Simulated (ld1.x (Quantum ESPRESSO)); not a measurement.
# Dy: variants of one RRKJ potential

Base potential:

```json
{
 "Element": "dysprosium (Dy)",
 "Generator": "ld1.x (Quantum ESPRESSO) 7.5",
 "Type": "norm-conserving RRKJ (Kleinman–Bylander form)",
 "Functional": "LDA (PZ)",
 "Relativity": "scalar-relativistic",
 "Frozen core": "[Kr] 4d10",
 "Valence charge": "20",
 "Reference configuration": "4f10 5s2 5p6 5d0 6s2 6p0",
 "Partial waves": "5s (bound): rc 2.15 bohr; 5p (bound): rc 2.55 bohr; 5d (bound, empty): rc 0.65 bohr; 4f (bound): rc 0.80 bohr",
 "Local potential": "all-electron potential smoothed inside 1.95 bohr (lloc = -1)",
 "Core correction": "none",
 "rho0": "0.01"
}
```

Occupied shells without a wave of their own: 6s. They enter only through the test configuration that unscreens the potential.

Cutoffs, loose and tight: the cutoffs (Ry, on a coarse ladder) from which the occupation-weighted sum of valence levels, in a spherical-Bessel basis at the reference potential, stays within 10 and 1 mRy of its value at 400 Ry. They do not see the model core or the augmentation charge, which bear on the density cutoff. Test errors are all-electron minus pseudo excitation energies from the reference, over the configurations 4f10 5s2 5p6 5d0 6s1 6p0; 4f10 5s2 5p6 5d0 6s0 6p0; 4f9 5s2 5p6 5d0 6s0 6p0; 4f10 5s2 5p6 5d0 6s1.5 6p0; 4f8 5s2 5p6 5d0 6s0 6p0; 4f11 5s2 5p6 5d0 6s0 6p0; 4f9 5s2 5p6 5d1 6s1 6p0 (two spin-polarised tests are not counted in the largest error). A dash means not determined; rows that change the core or the reference have their own tests.

A true bound ghost makes a file unfit for plane-wave use even where its test errors are small: the radial tests pick states by their node count and pass the ghost by. Where a test does run into it, the solver fails or the error is huge.

For the base: The 5d radius (0.65 bohr) lies inside the outermost node of the all-electron wave (0.76 bohr), which a nodeless pseudo-wave cannot match soundly.

On the changes marked as counting shells twice: ld1.x takes every shell without a wave as core, so the model core holds the marked electrons as well and exchange and correlation see them twice. This cancels in the reference configuration, but the file is broken for other ones, and its errors say nothing about a proper core correction.

| change | outcome | cutoff, loose | cutoff, tight | bound ghosts | largest test error (meV) |
| --- | --- | --- | --- | --- | --- |
| base | generated | over 300 Ry | over 300 Ry | d | no test is counted, since the test run did not reproduce the reference configuration |
| local potential the s channel | failed: run_pseudo: Errors in PS-KS equation | – | – | – | – |
| local potential all-electron potential smoothed inside 2.26 bohr (lloc = -1) | failed: run_pseudo: Errors in PS-KS equation | – | – | – | – |
| core correction a·sin(br)/r model core inside 0.60 bohr (6s counted twice) | generated | over 300 Ry | over 300 Ry | d | no test is counted, since the test run did not reproduce the reference configuration |
| wave 5d (bound): rc 0.65 bohr becomes 5d (bound): rc 0.68 bohr | generated | over 300 Ry | over 300 Ry | d | no test is counted, since the test run did not reproduce the reference configuration |
| functional PBE | generated | over 300 Ry | over 300 Ry | d | no test is counted, since the test run did not reproduce the reference configuration |
| wave 5p (bound): rc 2.55 bohr becomes 5p (bound): rc 3.08 bohr | generated | over 300 Ry | over 300 Ry | d | no test is counted, since the test run did not reproduce the reference configuration |
| reference 4f10 5s2 5p6 5d0 6s0 6p0 | generated | over 300 Ry | over 300 Ry | d | -514 over the solved tests; 2 of 9 tests not solved or not reliable |

Q: What comes out with this change to the base: wave 4f (bound): rc 0.80 bohr becomes 4f (bound): rc 1.06 bohr?

A: outcome: generated; cutoff, loose: 260 Ry; cutoff, tight: over 300 Ry; bound ghosts: d; largest test error (meV): no test is counted, since the test run did not reproduce the reference configuration.

Q: What comes out with this change to the base: wave 5s (bound): rc 2.15 bohr becomes 5s (bound): rc 2.48 bohr?

A: outcome: generated, misses its reference levels by 0.24 eV; cutoff, loose: over 300 Ry; cutoff, tight: over 300 Ry; bound ghosts: d; largest test error (meV): no test is counted, since the test run did not reproduce the reference configuration.

Run times: 10 timed runs behind this (2 unconverged or failed) lasted 0.57 to 9.1 s of wall time each (median 5.2 s), on one thread (processor not recorded).
